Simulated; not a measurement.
Species: Rn12+. Configuration: [Xe] 4f14 5d6. Calculated with a radial shooting solver on a logarithmic mesh with Libxc functionals: scalar-relativistic Kohn-Sham, PBE, spin-polarised, spherical densities, finite nucleus; open shells are filled with parallel spins first (spin-orbit coupling, left out, can overturn this in heavy ions); Fermi nuclear charge, rms radius 5.6915 fm. Some entries of the table are withheld. Estimate them.

orbital,occ.,eigenvalue (hartree),<1/r> (bohr^-1),r(max) (bohr)
1s up,1,-3629.449,109.2,0.009128
1s down,1,-3629.448,109.2,0.009128
2s up,1,-667.2926,25.70,0.05343
2s down,1,-667.2664,25.70,0.05342
2p up,3,-567.2615,22.18,0.04490
2p down,3,-567.2395,22.18,0.04490
3s up,1,-169.3912,9.517,0.1508
3s down,1,-169.3803,9.517,0.1508
3p up,3,-141.0885,8.507,0.1519
3p down,3,-141.0765,8.508,0.1519
3d up,5,-113.9211,7.951,0.1239
3d down,5,-113.9014,7.951,0.1239
4s up,1,-46.10486,4.127,0.3373
4s down,1,-46.08042,4.126,0.3374
4p up,3,-36.82190,3.685,0.3574
4p down,3,-36.79906,3.684,0.3575
4d up,5,-26.60935,3.325,0.3617
4d down,5,-26.58235,3.325,0.3618
4f up,7,-15.47708,2.964,0.3200
4f down,7,-15.44518,2.968,0.3200
5s up,1,-14.69465,1.826,0.7149
5s down,1,-14.55491,1.836,0.7125
5p up,3,-11.87760,(1),0.7895
5p down,3,-11.71578,(2),0.7866
5d up,5,-8.63666,1.353,0.8956
5d down,1,-8.46547,1.353,0.8931

Answer. 
(1) 5p up <1/r> (bohr^-1): 1.603
(2) 5p down <1/r> (bohr^-1): 1.610

Cost: the calculation behind this took 0.26 s of wall time on one thread (processor not recorded).
